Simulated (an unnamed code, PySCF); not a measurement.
Gas-phase reaction (SMILES): C=C[Si](F)(C=C)C=C + 10 [H][H] (H2) → 6 C (CH4) + F (HF) + [SiH4] (SiH4); energy of full hydrogenation.

Structures are relaxed separately at B3LYP-D3(BJ)/def2-TZVP in the unnamed code, one conformer each, not searched for the lowest. Valence correlation only, unless marked. No spin-orbit coupling. Non-relativistic. CBS(X,Y): correlation extrapolated as X^-3; Hartree-Fock from the larger set. [CCSD(T)-MP2]/basis is that difference in the basis named. Thermal terms are rigid-rotor harmonic-oscillator values from B3LYP-D3(BJ) frequencies (unnamed code or PySCF) at 298.15 K and 1 atm. 1 Eh = 627.5095 kcal/mol.

```tsv
species	E, RI-MP2/CBS(aug-cc-pV(T+d)Z,aug-cc-pV(Q+d)Z)+[CCSD(T)-MP2]/aug-cc-pV(T+d)Z (unnamed code) (Eh)	E, PBE-D3(BJ)/def2-TZVPD (unnamed code + dftd3) (Eh)	H - E (Eh)
C=C[Si](F)(C=C)C=C	-622.62441	-622.99125	0.14271
[H][H] (H2)	-1.17524	-1.16598	0.01336
C (CH4)	-40.46129	-40.46420	0.04840
F (HF)	-100.39388	-100.39533	0.01259
[SiH4] (SiH4)	-291.46108	-291.72290	0.03520
```

Problem. Work out ΔE and ΔH at 298.15 K at the first level, then ΔH at the second.

Solution. 
1. ΔE = [6×(-40.46129) + (-100.39388) + (-291.46108)] - [(-622.62441) + 10×(-1.17524)] = -0.24589 Eh = -154.3 kcal/mol at RI-MP2/CBS(aug-cc-pV(T+d)Z,aug-cc-pV(Q+d)Z)+[CCSD(T)-MP2]/aug-cc-pV(T+d)Z.
2. The terms H - E add up to 0.06188 Eh, so ΔH = (-0.24589 + (0.06188))×627.5095 = -115.5 kcal/mol.
3. At PBE-D3(BJ)/def2-TZVPD the same steps give ΔE = -158.4 and ΔH = -119.5 kcal/mol, a shift of about -4 kcal/mol from the first level.
4. These values are not checked against measurement here, since the tables used lack a sound gas-phase enthalpy of formation for at least one species.
